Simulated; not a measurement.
The plutonium ion Pu76+, 18 electrons, occupied as [Ar]. Calculated with a radial shooting solver on a logarithmic mesh with Libxc functionals: non-relativistic Kohn-Sham, LB94 model potential, spin-polarised, spherical densities, point nucleus; relativity is left out, which matters for an element this heavy.

Unscreened Slater integrals over Kohn-Sham orbitals (eV). They are taken over the spin-up orbitals.

\begin{tabular}{lr}
integral & value \\ \hline
F0(3p,3p) & 166.04 \\
F2(3p,3p) & 83.500 \\
F0(3p,3s) & 160.33 \\
G1(3p,3s) & 101.14 \\
F0(3p,2p) & 218.37 \\
F2(3p,2p) & 57.599 \\
G0(3p,2p) & 22.306 \\
G2(3p,2p) & 25.059 \\
F0(3p,2s) & 210.22 \\
G1(3p,2s) & 18.463 \\
F0(3s,3s) & 155.78 \\
F0(3s,2p) & 203.93 \\
G1(3s,2p) & 21.357 \\
F0(3s,2s) & 198.40 \\
G0(3s,2s) & 16.909 \\
F0(2p,2p) & 441.16 \\
F2(2p,2p) & 212.18 \\
F0(2p,2s) & 396.53 \\
G1(2p,2s) & 219.07 \\
F0(2s,2s) & 369.21 \\
\end{tabular}

Run time: the run behind this took 0.17 s on one thread (processor not recorded).
